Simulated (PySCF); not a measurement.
Here is a job for PySCF.
```python
from pyscf import gto, scf, dft, solvent

mol = gto.M(
    atom='''
O     2.28171674    0.00183083    0.24036537
C     1.13046802    0.10135341    0.00916983
O     0.45776563    1.25266604   -0.12266770
C    -0.89808577    1.00807215   -0.42705147
C    -1.01341539   -0.52462465   -0.31593265
F    -1.71027590   -0.85935176    0.81397547
O     0.29178873   -0.95801497   -0.19885144
H    -1.53557081    1.50510836    0.30810886
H    -1.11882790    1.37535297   -1.43251139
H    -1.51708797   -1.02695625   -1.14926106
''',
    basis='6-31g',
    verbose=4,
)

mf = dft.RKS(mol)
mf.xc = 'b3lyp'
mf = mf.PCM()
mf.with_solvent.method = 'IEF-PCM'
mf.with_solvent.eps = 19.264
mf.with_solvent.r_probe = 0.5
mf.kernel()
```

Problem. What does this run give for the dipole moment, nuclear repulsion energy, number of basis functions, HOMO-LUMO gap, Mulliken (on the basis functions themselves) charges in atom order?

Solution. 
- dipole moment: 5.69 D
- nuclear repulsion energy: 323.4503 Eh
- number of basis functions: 69
- HOMO-LUMO gap: 8.95 eV
- Mulliken (on the basis functions themselves) charges in atom order: O1 -0.36, C2 0.66, O3 -0.46, C4 -0.07, C5 0.33, F6 -0.31, O7 -0.45, H8 0.22, H9 0.22, H10 0.21
